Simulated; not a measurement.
Values are calculated unless marked as measured or tabulated.
All-electron atom: Th5+ in [Hg] 6p5. Code: a radial shooting solver on a logarithmic mesh with Libxc functionals. Model: scalar-relativistic Kohn-Sham, LDA (Slater exchange, Perdew-Wang correlation), spin-polarised, spherical densities, finite nucleus; open shells are filled with parallel spins first (spin-orbit coupling, left out, can overturn this in heavy ions); Fermi nuclear charge, rms radius 5.7848 fm.

Unscreened Slater integrals over Kohn-Sham orbitals (hartree). They are taken over the spin-up orbitals.

\begin{tabular}{lr}
integral & value \\ \hline
F0(6p,6p) & 0.50917 \\
F2(6p,6p) & 0.28130 \\
F0(6p,6s) & 0.54689 \\
G1(6p,6s) & 0.34886 \\
F0(6p,5d) & 0.61319 \\
F2(6p,5d) & 0.21575 \\
G1(6p,5d) & 0.067420 \\
G3(6p,5d) & 0.064403 \\
F0(6s,6s) & 0.59992 \\
F0(6s,5d) & 0.70106 \\
G2(6s,5d) & 0.12731 \\
F0(5d,5d) & 0.97071 \\
F2(5d,5d) & 0.51520 \\
F4(5d,5d) & 0.35055 \\
\end{tabular}

Derived for the open shells (J is the average intra-shell exchange parameter used in DFT+U). 6p: J = F2/5 = 0.05626 hartree.

Run time: the calculation behind this took 0.29 s (wall time) on one thread (processor not recorded).
